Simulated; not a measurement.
Two members of one family (Series ScX3), computed with an electronic-structure code in the gas phase. The two geometries come from different levels. Binding counts from free atoms in the multiplicity of their measured ground term, without zero-point energy. A dash marks a value that wasn't run or was left out as unsound. The structures are stationary points that may keep the symmetry of their start. Remarks come from the PBE and PBE0 runs and from stability tests at other levels; not every state was tested. HOMO above LUMO (over both spins in singlets and doublets, within one spin in higher multiplets; at PBE or PBE0), or a gap under 0.15 eV within one spin, warns that the state may not be the lowest or that an electron is smeared out.

First: ScCl3 (singlet, charge 0, B3LYP-D4/def2-SVP geometry).

Cartesian coordinates in Å:
```
Sc 0.004 0.004 0.003
Cl -0.818 -0.478 2.064
Cl -0.991 1.599 -1.272
Cl 1.806 -1.125 -0.795
```

```csv
level,HOMO (eV),LUMO (eV),gap (eV),vertical IE (eV),binding per atom (eV)
PBE-D4/def2-TZVP,-7.88,-4.19,3.69,10.65,–
r2SCAN-D4/def2-TZVP,-8.26,-4.02,4.24,10.93,–
r2SCANh-D4/def2-TZVP,-8.76,-3.67,5.08,–,–
PBE0-D4/def2-TZVP,-9.26,-3.27,5.99,11.20,3.75
HSE06-D4/def2-TZVP,-8.86,-3.65,5.21,–,3.75
```

Metal–donor distances: 3 × Cl 2.27 Å.

Second: ScMe3 (singlet, charge 0, PBE0-D4/def2-SVP geometry).

```xyz
13

Sc   -0.0010   -0.0022    0.0002
C    -0.5358    1.0169   -1.8526
H     0.2365    1.7350   -2.1864
H    -1.4812    1.5834   -1.7473
H    -0.7006    0.3056   -2.6847
C    -1.3054   -1.5482    0.8139
H    -1.7108   -1.2587    1.8040
H    -0.7669   -2.5016    0.9751
H    -2.1725   -1.7698    0.1641
C     1.8434    0.5261    1.0348
H     2.0277   -0.0882    1.9360
H     1.8370    1.5843    1.3623
H     2.7296    0.4175    0.3805
```

Task: Estimate the same table for the second.

Result: 
```csv
level,HOMO (eV),LUMO (eV),gap (eV),vertical IE (eV),binding per atom (eV)
PBE-D4/def2-TZVP,-5.41,-2.78,2.63,–,–
r2SCAN-D4/def2-TZVP,-5.65,-2.42,3.23,8.31,–
r2SCANh-D4/def2-TZVP,-6.14,-2.08,4.06,–,–
PBE0-D4/def2-TZVP,-6.72,-1.79,4.93,8.57,3.70
HSE06-D4/def2-TZVP,-6.31,-2.17,4.15,–,3.70
```

Metal–donor distances: 3 × C 2.18 Å. Remarks: gap within one spin near zero at PBE or PBE0 (+1 doublet), HOMO above LUMO (+1 doublet).

Run times: 21 timed runs behind this (inputs of 4 to 13 atoms) took 1.4 to 31 s of wall time each (median 6 s), on 2 to 4 threads of Intel Xeon 6975P-C or Intel Xeon at 2.5 GHz. Of these: PBE-D4/def2-TZVP single point (4 runs, 4 to 13 atoms), 1.4 to 4.4 s each on 2 to 4 threads; r2SCANh-D4/def2-TZVP single point (2 runs, 4 to 13 atoms), 3.3 to 11 s each on 2 to 4 threads; r2SCAN-D4/def2-TZVP single point (5 runs, 4 to 13 atoms), 2.7 to 29 s each on 2 to 4 threads; PBE0-D4/def2-SVP relaxation (13 atoms), 28 s on 4 threads. This isn't a like-for-like benchmark. The hosts were shared with other jobs. The program was a development build.
